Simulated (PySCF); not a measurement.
# Checking a proposed structure

A compound C₅H₉ClSi gives the data below (simulated from a calculation) and was assigned the structure `Cl[Si@@H]1CC=CCC1`.

¹³C{¹H} NMR (computed): δ 90.4 (C), 84.9 (CH), 51.6 (C), 32.2 (CH3), -8.1 (CH3).

¹H NMR (400 MHz, computed): δ 4.36 (m, 1H), 4.22 (m, 1H), 2.39 (s, 1H), 1.91 (s, 3H), 0.55 (m, 3H).

In vacuum, non-relativistic Hamiltonian, equivalent nuclei averaged, single conformer. GFN2-xTB structure; σ from GIAO-PBE0/pcSseg-1; PySCF 2.14.0 with density-fitted response routines.

Scale: ¹H and ¹³C vs TMS (reference shieldings calculated alike).

(1) Compare with the shifts computed for the proposed structure, pairing carbons in order of shift.

(2) Which isomer fits?

## Answers

(1) Mapped SMILES: `[Cl:1][Si@@H:2]1[CH2:3][CH:4]=[CH:5][CH2:6][CH2:7]1` (H(Xn): hydrogen on atom n).

```json
{"atom": "C5", "computed for proposal": "137.0", "given list": "90.4", "difference": "+46.6"}
{"atom": "C4", "computed for proposal": "133.2", "given list": "84.9", "difference": "+48.3"}
{"atom": "C6", "computed for proposal": "27.0", "given list": "51.6", "difference": "-24.6"}
{"atom": "C3", "computed for proposal": "19.6", "given list": "32.2", "difference": "-12.6"}
{"atom": "C7", "computed for proposal": "15.4", "given list": "-8.1", "difference": "+23.5"}
```

The rms difference is 34.2 ppm and the largest +48.3 ppm at C4 (alkene CH). The carbon types in order of shift don't match either: CH, CH, CH2, CH2, CH2 for the proposal against C, CH, C, CH3, CH3 in the data. The proposal doesn't fit.

(2) `C[SiH2][C@@](C#C)(C)Cl`.

- Carbon types of the structure: 2 × C, 1 × CH, 2 × CH3, leaving 2 H on heteroatoms.
- δC 90.4: alkyne carbon; sp carbons lie upfield of alkene carbons because the cylindrical π system leaves one tensor component strongly shielded.
- δC 84.9: terminal alkyne carbon; the triple bond shields along its axis, which puts it between sp3 and sp2 carbons.
- δC -8.1: methyl carbon bonded to Si; an electropositive neighbour leaves it electron-rich and shielded.
- δH 2.39: hydrogen on a terminal alkyne carbon; it lies on the axis of the triple bond, in its shielding cone.

The shifts were computed for this structure.

Carbons that carry Cl, above all several Cl atoms, come out too deshielded, partly because spin–orbit coupling is missing. Shifts are as computed. Against solution values, carbons near 30 ppm lie about +3 ppm off and those near 130 ppm about +5 ppm; carbons on Cl a further +6 ppm. Of 1211 compounds with measured shifts, 218 miss one by over three times the rms of a fit or turn the order of signals round; such compounds aren't used in these exercises. No couplings were computed; multiplicities are counted from neighbouring protons, with m where these are inequivalent, close in shift, in a saturated or five-membered ring or joined by F or P, and br s for small geminal =CH2 splittings.

Of two timed runs behind this (PBE0/pcSseg-1 NMR shielding; inputs of 16 atoms), the shorter took 28 s of wall time and the longer 48 s, on one thread of Arm Neoverse N1 or Arm Neoverse V1. The hosts were shared, so the times are rough.
